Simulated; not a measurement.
Values are calculated unless marked as measured or tabulated.
As XXXIII, 1 electrons, occupied as 1s1 (the NIST ground configuration). Level of theory: scalar-relativistic Kohn-Sham, SOGGA, spin-unpolarised, spherical densities, finite nucleus; Fermi nuclear charge, rms radius 4.0968 fm; without spin polarisation the odd electron is poorly described (a radial shooting solver on a logarithmic mesh with Libxc functionals).

Normalised radial functions P(r) = r R(r), r in bohr:

```
   r/bohr * 1s (the largest magnitude, 4.24, reaches the edge; | marks zero)
  0.00323 |              *
 0.003761 |                *
 0.004378 |                   *
 0.005097 |                     *
 0.005934 |                        *
 0.006908 |                           *
 0.007978 |                              *
 0.009287 |                                  *
  0.01081 |                                      *
  0.01259 |                                         *
  0.01465 |                                             *
  0.01706 |                                                *
  0.01986 |                                                   *
  0.02293 |                                                     *
   0.0267 |                                                      *
  0.03108 |                                                      *
  0.03618 |                                                     *
  0.04212 |                                                  *
  0.04904 |                                              *
  0.05709 |                                         *
  0.06593 |                                   *
  0.07676 |                            *
  0.08936 |                      *
    0.104 |               *
   0.1211 |          *
    0.141 |     *
   0.1641 |   *
```

1s: eigenvalue -14747.4 eV, 0 radial nodes, <r> = 0.0447 bohr, 90 % of the charge inside 0.0797 bohr.

The calculation behind this took 0.03 s of wall time on one thread (processor not recorded).
